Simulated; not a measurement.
Species: Bh3+. Configuration: [Rn] 5f13 6d4 7p1 (not the ground configuration).

Method: scalar-relativistic Kohn-Sham, PBE, spin-polarised, spherical densities, finite nucleus; open shells are filled with parallel spins first (spin-orbit coupling, left out, can overturn this in heavy ions); Fermi nuclear charge, rms radius 5.97 fm (estimated from 0.836 A^(1/3) + 0.57 fm); computed with a radial shooting solver on a logarithmic mesh with Libxc functionals.

Energy parts (eV):
| part | energy |
|---|---|
| total | -1128624.40 |
| kinetic | 1439463.47 |
| electron-nucleus | -2955159.14 |
| Hartree | 404043.79 |
| exchange-correlation | -16972.52 |

Orbitals (lengths in bohr, moments of r in powers of bohr; <r^-3> diverges for s and p1/2; r(max) is where P^2 peaks):
1s up: occ. 1; eigenvalue (eV) -169904.7; <r^4> 8.308e-08; r(max) 0.005940
1s down: occ. 1; eigenvalue (eV) -169904.7; <r^4> 8.308e-08; r(max) 0.005940
2s up: occ. 1; eigenvalue (eV) -33857.91; <r^4> 0.00001044; r(max) 0.03748
2s down: occ. 1; eigenvalue (eV) -33857.76; <r^4> 0.00001044; r(max) 0.03748
2p up: occ. 3; eigenvalue (eV) -26251.89; <r^4> 0.00001160; <r^-3> 93240; r(max) 0.03389
2p down: occ. 3; eigenvalue (eV) -26251.75; <r^4> 0.00001160; <r^-3> 93240; r(max) 0.03389
3s up: occ. 1; eigenvalue (eV) -8981.636; <r^4> 0.0003689; r(max) 0.1077
3s down: occ. 1; eigenvalue (eV) -8981.369; <r^4> 0.0003689; r(max) 0.1077
3p up: occ. 3; eigenvalue (eV) -6936.942; <r^4> 0.0005119; <r^-3> 24050; r(max) 0.1147
3p down: occ. 3; eigenvalue (eV) -6936.650; <r^4> 0.0005119; <r^-3> 24050; r(max) 0.1147
3d up: occ. 5; eigenvalue (eV) -5570.093; <r^4> 0.0004075; <r^-3> 2257; r(max) 0.09468
3d down: occ. 5; eigenvalue (eV) -5569.804; <r^4> 0.0004075; <r^-3> 2257; r(max) 0.09467
4s up: occ. 1; eigenvalue (eV) -2521.952; <r^4> 0.006967; r(max) 0.2386
4s down: occ. 1; eigenvalue (eV) -2521.699; <r^4> 0.006967; r(max) 0.2386
4p up: occ. 3; eigenvalue (eV) -1858.741; <r^4> 0.01076; <r^-3> 6834; r(max) 0.2632
4p down: occ. 3; eigenvalue (eV) -1858.527; <r^4> 0.01076; <r^-3> 6833; r(max) 0.2632
4d up: occ. 5; eigenvalue (eV) -1337.928; <r^4> 0.01311; <r^-3> 600.6; r(max) 0.2657
4d down: occ. 5; eigenvalue (eV) -1337.678; <r^4> 0.01310; <r^-3> 600.6; r(max) 0.2657
4f up: occ. 7; eigenvalue (eV) -836.0188; <r^4> 0.01238; <r^-3> 140.4; r(max) 0.2250
4f down: occ. 7; eigenvalue (eV) -835.6941; <r^4> 0.01237; <r^-3> 140.4; r(max) 0.2251
5s up: occ. 1; eigenvalue (eV) -649.2041; <r^4> 0.1053; r(max) 0.4789
5s down: occ. 1; eigenvalue (eV) -648.3304; <r^4> 0.1052; r(max) 0.4788
5p up: occ. 3; eigenvalue (eV) -431.6320; <r^4> 0.1859; <r^-3> 1877; r(max) 0.5428
5p down: occ. 3; eigenvalue (eV) -430.6598; <r^4> 0.1857; <r^-3> 1878; r(max) 0.5427
5d up: occ. 5; eigenvalue (eV) -246.2797; <r^4> 0.3321; <r^-3> 143.0; r(max) 0.5994
5d down: occ. 5; eigenvalue (eV) -245.2508; <r^4> 0.3307; <r^-3> 143.2; r(max) 0.5994
5f up: occ. 7; eigenvalue (eV) -75.8029; <r^4> 1.069; <r^-3> 22.18; r(max) 0.6821
5f down: occ. 6; eigenvalue (eV) -74.4676; <r^4> 1.029; <r^-3> 22.39; r(max) 0.6815
6s up: occ. 1; eigenvalue (eV) -135.5897; <r^4> 2.066; r(max) 0.9705
6s down: occ. 1; eigenvalue (eV) -133.7737; <r^4> 2.018; r(max) 0.9681
6p up: occ. 3; eigenvalue (eV) -80.2894; <r^4> 5.105; <r^-3> 341.7; r(max) 1.176
6p down: occ. 3; eigenvalue (eV) -77.6007; <r^4> 4.960; <r^-3> 351.3; r(max) 1.168
6d up: occ. 4; eigenvalue (eV) -36.7477; <r^4> 20.74; <r^-3> 15.84; r(max) 1.544
6d down: occ. 0; eigenvalue (eV) -33.3536; <r^4> 20.99; <r^-3> 16.16; r(max) 1.530
7p up: occ. 1; eigenvalue (eV) -23.4968; <r^4> 150.0; <r^-3> 58.01; r(max) 2.801

The highest occupied level is 7p up at -23.497 eV. The configuration is held as typed, so some empty levels lie below it. The electron density at the nucleus is 2.567e+07 e/bohr^3 (large components only). Spin moment in Bohr magnetons: 6. Summed over all electrons, <r^2> = 59.21 bohr^2, which gives a Langevin (diamagnetic) susceptibility term of -46.9 x 10^-6 cm^3/mol.

The run behind this took 0.69 s of wall time on one thread (processor not recorded).
